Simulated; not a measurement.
Molecule: C4H10OSi, charge 0, multiplicity 1. SMILES: C[SiH2]CC(C)=O
Geometry from a B3LYP-D3(BJ)/def2-TZVP optimisation:
```xyz
16

C      2.3071    -0.4258     0.2189
Si     1.1119     0.3991    -0.9550
C     -0.4197     1.0303    -0.0218
C     -1.1798    -0.1115     0.5932
C     -2.3312    -0.6715    -0.2115
O     -0.8648    -0.5806     1.6661
H      3.1546    -0.8535    -0.3200
H      2.6923     0.2922     0.9453
H      1.8084    -1.2228     0.7724
H      1.7372     1.5614    -1.6330
H      0.6599    -0.5540    -2.0007
H     -1.0374     1.5997    -0.7191
H     -0.0628     1.6912     0.7703
H     -3.1368     0.0665    -0.2548
H     -2.7007    -1.5845     0.2492
H     -2.0220    -0.8672    -1.2408
```
Charge 0, spin multiplicity 1.

Cost and difference of B3LYP with the program in habitual basis sets for the atomisation energy (kcal/mol). Set-up: valence correlation only; non-relativistic; no spin-orbit coupling; atomisation electronic, to ground-state atoms; six Cartesian d functions in 6-31G* and its kin unless marked 5d; 6-311+G** with 5d, 6d on Na to Ar; UHF or UKS for open shells; LANL2DZ with its own core potentials from Na on; no dispersion term unless named. CBS(X,Y): correlation extrapolated as X^-3; Hartree-Fock from the larger set. First-principles rows: single points at B3LYP-D3(BJ) geometries. Costs are core time of energy and forces over that of the cheapest set, on one shared machine, to one figure and rough; under a factor of 2 they don't order.

Coupled cluster is a level with limits of its own, used here on species with T1 under 0.025 (0.045 for open shells) and stable references: CCSD(T)/CBS(cc-pV(T+d)Z,cc-pV(Q+d)Z).

Value to compare with: 1493.1 kcal/mol.

```csv
level,relative cost,atomisation energy (kcal/mol),difference
B3LYP/STO-3G,1×,1772.6,279.5
B3LYP/3-21G,1×,1446.3,-46.8
B3LYP/LANL2DZ,2×,1430.1,-63.0
B3LYP/6-31G,2×,1426.5,-66.6
B3LYP/6-31G*,2×,1479.5,-13.6
B3LYP/def2-SVP,3×,1487.4,-5.7
B3LYP/cc-pVDZ,3×,1457.0,-36.1
B3LYP/6-31G**,3×,1488.4,-4.7
B3LYP/6-31+G*,3×,1469.5,-23.6
B3LYP/6-311+G**,5×,1471.2,-21.9
```

The dearest set gives -21.9 kcal/mol. A small set can land close by cancelling terms.
